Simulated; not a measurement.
Consider the ligand exchange at the Si–C bond: `CSC[SiH3]` + `OC(O)O` → `OC(O)O[SiH3]` + `CSC`.

Computed with an electronic-structure code on PBE0-D4/def2-TZVP structures; ΔE is electronic, products minus reactants. CCSD(T)/CBS is the MP2 limit (def2-TZVPP, def2-QZVPP) plus CCSD(T) − MP2 in def2-TZVPP, frozen cores. One conformer a species, not always the lowest.

| species | HF/CBS(def2) energy (Eh) |
| --- | --- |
| `CSC[SiH3]` | -766.93197 |
| `OC(O)O` | -264.92221 |
| `OC(O)O[SiH3]` | -555.07890 |
| `CSC` | -476.81668 |

Question: Work out ΔE.

Answer: ΔE = (-555.07890) + (-476.81668) − (-766.93197) − (-264.92221) = -0.04140 Eh = -108.7 kJ/mol. CCSD(T)/CBS gives -90.1 kJ/mol.

Largest T1 diagnostic among the species: 0.012.

From PBE to PBE0 (25 % exact exchange), in def2-TZVPP and without D4, ΔE moves by −3.1 kJ/mol. In def2-TZVPP, CCSD(T) changes the Hartree–Fock value by +16.5 kJ/mol (the triples alone add +2.1 kJ/mol) and MP2 changes it by +15.7 kJ/mol.

Wall-clock times of runs on species here: CCSD(T)/def2-TZVPP single point (4 runs), 27 s to 2.7 min each. They ran on 2 to 4 threads of Arm Neoverse V1 or Arm Neoverse V2 (where recorded). Some shared hosts; development build.
